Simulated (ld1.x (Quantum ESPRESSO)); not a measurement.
**neptunium (Np) PAW: all-electron and pseudo phase curves**

ld1.x (Quantum ESPRESSO) 7.5 input, shortened:

```
&input
   title='Np', zed=93., rel=0, dft='PZ', iswitch=3,
   config='[Rn] 5f5 6d0 7s2 7p0'
 /
 &inputp
   pseudotype=3, lpaw=.true., tm=.true., lloc=-2, rcloc=1.85,
   nlcc=.false.,
   which_augfun='BESSEL', rmatch_augfun=1.15
 /
8
6S  1  0   2.00   0.00  2.15  2.50  0.0
7S  2  0   2.00   0.00  2.15  2.50  0.0
6P  2  1   6.00   0.00  3.15  3.45  0.0
7P  3  1   0.00   0.00  3.15  3.45  0.0
6D  3  2   0.00   0.00  4.10  4.35  0.0
6D  3  2   0.00   0.25  4.10  4.35  0.0
5F  4  3   5.00   0.00  1.20  1.65  0.0
5F  4  3   0.00   1.55  1.20  1.65  0.0
 &test
   configts(1)='5f5 6s2 6p6 6d0 7s2 7p0'
 /
```

The phase is arctan(r·u′/u) with u = r·R(r), unwrapped; energies in Ry, scanned from -5 to 5 Ry. A pole is an energy at which the radial function vanishes at the test radius. The pseudo phase is shifted by a multiple of π to meet the all-electron one at the reference energy, and phase errors are pseudo minus all-electron; the curves can meet again beyond the range given. Levels narrower than the energy grid can be missing from the lists of poles.

Problem. For each channel, where are the poles, and over which energies does the pseudopotential scatter like the atom?

Solution.

```
channel  radius (bohr)  reference energy (Ry)  poles, all-electron       poles, pseudo  unbroken range about the reference energy with phases within 0.05 rad  phase error 1 Ry above the reference energy (rad)
      s           4.71                  -0.24           0.37, 3.24    0.36, 2.70, 4.05                                                              below 1.3                                             -0.002
      p           4.71                  -0.10    -1.51, 0.85, 3.87   -1.51, 0.80, 3.59                                                              below 1.4                                             -0.015
      d           4.71                  -0.21          -0.07, 1.90  -0.65, -0.07, 1.02                                                            -0.3 to 0.5                                             -1.074
      f           4.71                  -0.54    -0.52, 1.32, 3.73   -0.52, 1.32, 3.73                                                        the whole range                                             +0.000
```

The ghost test of this file was not conclusive. Its overlap operator is not positive definite in a basis up to 400 Ry (lowest eigenvalue p -0.17, d -1.78), so the file is unfit for use: the generalised eigenproblem breaks down once the basis is large enough, and its test numbers describe a broken file.

Phases in the f channel:

```json
{"E (Ry)": "-5.00", "all-electron": "1.478", "pseudo": "1.478"}
{"E (Ry)": "-4.48", "all-electron": "1.472", "pseudo": "1.472"}
{"E (Ry)": "-3.96", "all-electron": "1.466", "pseudo": "1.466"}
{"E (Ry)": "-3.44", "all-electron": "1.459", "pseudo": "1.459"}
{"E (Ry)": "-2.92", "all-electron": "1.450", "pseudo": "1.450"}
{"E (Ry)": "-2.40", "all-electron": "1.439", "pseudo": "1.439"}
{"E (Ry)": "-1.88", "all-electron": "1.424", "pseudo": "1.424"}
{"E (Ry)": "-1.36", "all-electron": "1.401", "pseudo": "1.401"}
{"E (Ry)": "-0.84", "all-electron": "1.362", "pseudo": "1.362"}
{"E (Ry)": "-0.32", "all-electron": "-1.838", "pseudo": "-1.838"}
{"E (Ry)": "0.20", "all-electron": "-2.089", "pseudo": "-2.089"}
{"E (Ry)": "0.72", "all-electron": "-4.178", "pseudo": "-4.178"}
{"E (Ry)": "1.24", "all-electron": "-4.685", "pseudo": "-4.685"}
{"E (Ry)": "1.76", "all-electron": "-4.856", "pseudo": "-4.856"}
{"E (Ry)": "2.28", "all-electron": "-5.590", "pseudo": "-5.590"}
{"E (Ry)": "2.80", "all-electron": "-7.637", "pseudo": "-7.637"}
{"E (Ry)": "3.32", "all-electron": "-7.798", "pseudo": "-7.798"}
{"E (Ry)": "3.84", "all-electron": "-7.867", "pseudo": "-7.867"}
{"E (Ry)": "4.36", "all-electron": "-7.931", "pseudo": "-7.931"}
{"E (Ry)": "4.88", "all-electron": "-8.062", "pseudo": "-8.060"}
```

Time and hardware: the calculation behind this took 1.2 s on one thread (processor not recorded).
